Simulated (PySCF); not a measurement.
C3H7NSi, SMILES CC1=NC[SiH2]1. Heavy atoms are numbered as in [CH3:1][C:2]1=[N:3][CH2:4][SiH2:5]1. Hydrogens are named by the atom that carries them.

Geometry optimised at B3LYP-D3(BJ)/def2-SVP. The structure was generated by enumeration, and PubChem lists no compound with its InChIKey, so it may never have been made.

Method: PBE/def2-TZVP in PySCF.

ESP charges are fitted to the potential on shells at 1.4 to 2.0 van der Waals radii. Atomic charges (e), one atom of each kind:

```tsv
atom	Mulliken	Löwdin	meta-Löwdin	IAO	ESP fit
C1 (CH3)	-0.35	-0.30	-0.36	-0.45	-0.64
C2	-0.02	-0.35	-0.05	-0.07	0.55
N3	-0.12	0.13	-0.23	-0.27	-0.53
C4 (CH2)	-0.20	-0.38	-0.34	-0.43	0.03
Si5 (SiH2)	0.12	0.31	0.48	0.63	0.02
H on C1	0.12	0.13	0.13	0.16	0.18
H on C4	0.11	0.13	0.13	0.16	0.07
H on Si5	-0.02	-0.03	-0.08	-0.11	-0.04
```

Computed Mayer and Wiberg (Löwdin basis) orders of the bonds:
```json
[
 {"bond": "C1–C2", "Mayer": "0.96", "Wiberg": "1.34"},
 {"bond": "C2–N3", "Mayer": "1.88", "Wiberg": "2.12"},
 {"bond": "N3–C4", "Mayer": "0.96", "Wiberg": "1.27"},
 {"bond": "C2–Si5", "Mayer": "0.99", "Wiberg": "1.04"},
 {"bond": "C4–Si5", "Mayer": "0.99", "Wiberg": "1.11"}
]
```
